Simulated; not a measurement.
Harmonic frequencies (cm⁻¹) at PBE0-D4/def2-TZVP from the program: 40, 89, 127, 221, 267, 315, 397, 413, 438, 456, 508, 577, 615, 694, 725, 800, 852, 910, 1107, 1191, 1369, 1870, 2192, 2427, 2462, 3100, 3170.

Each molecule was computed in one conformer, which needn't be the lowest.

Which molecule is it?
A. `C/C(Br)=C\F`
B. `C[AsH]N[SiH3]`
C. `FC[SiH](F)[SiH3]`
D. `PB1C[SiH]1[ZnH]`

D.

Wall-clock times of runs on species here: PBE0-D4/def2-TZVP vibrational analysis (4 runs), 2.5 to 4.2 min each. They ran on 4 threads of various Arm Neoverse and Intel Xeon processors (where recorded). Some shared hosts; development build.
